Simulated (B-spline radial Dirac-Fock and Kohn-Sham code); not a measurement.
These are calculated numbers from a radial finite-basis atomic code; the model is multi-electron Dirac-Fock with separately optimised hole states, Breit and Lamb-shift corrections added in first order. Correlation energy is missing from these numbers.

**Question.** An atom or ion in its tabulated ground configuration has these computed binding energies (the last is its least bound level). Which is it?

```
level  binding energy (eV)
    K              21173.3
   L1               4012.0
   L2               3774.2
   M1               1435.3
 M2,3               1331.5
```

**Answer.** Mo²⁵⁺: Z = 42 with 17 electrons, [Ne] 3s2 3p5. The hydrogen-like estimate √(E/Ry) = 39.4 for the K level lies 2.6 below Z (screening lowers it, relativity raises it); the outermost level, at 1331.5 eV, fixes the charge.

**Question.** An atom or ion in its tabulated ground configuration has these computed binding energies (the last is its least bound level). Which is it?

```csv
level,binding energy (eV)
K,8942.0
L1,1912.4
"L2,3",1835.4
```

**Answer.** Co²¹⁺: Z = 27 with 6 electrons, [He] 2s2 2p2. The hydrogen-like estimate √(E/Ry) = 25.6 for the K level lies 1.4 below Z; the outermost level, at 1835.4 eV, fixes the charge.

**Question.** An atom or ion in its tabulated ground configuration has these computed binding energies (the last is its least bound level). Which is it?

| level | binding energy (eV) |
| --- | --- |
| L3 | 29794.3 |
| M4 | 10235.6 |
| M5 | 9831.4 |
| N1 | 6383.4 |
| N2 | 6153.0 |
| N3 | 5385.2 |
| N4,5 | 4983.0 |

**Answer.** Mt⁶⁸⁺: Z = 109 with 41 electrons, [Kr] 4d5.
